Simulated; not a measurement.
The lutetium ion Lu3+, 68 electrons, occupied as [Xe] 4f14 (the NIST ground configuration). All-electron calculation, Dirac Kohn-Sham, PBE, spin-unpolarised, spherical densities, finite nucleus; Fermi nuclear charge, rms radius 5.37 fm. Program: a radial shooting solver on a logarithmic mesh with Libxc functionals.

X-ray form factor f0, the Fourier transform of the density (f0(0) = 68):

| sin(theta)/lambda (1/angstrom) | f0 (electrons) |
|---|---|
| 0.05 | 67.419 |
| 0.1 | 65.756 |
| 0.15 | 63.228 |
| 0.2 | 60.122 |
| 0.25 | 56.729 |
| 0.3 | 53.286 |
| 0.4 | 46.834 |
| 0.5 | 41.311 |
| 0.6 | 36.669 |
| 0.8 | 29.343 |
| 1 | 23.995 |
| 1.25 | 19.536 |
| 1.5 | 16.774 |
| 2 | 13.269 |

Run time: the run behind this took 0.14 s of wall time on one thread (processor not recorded).
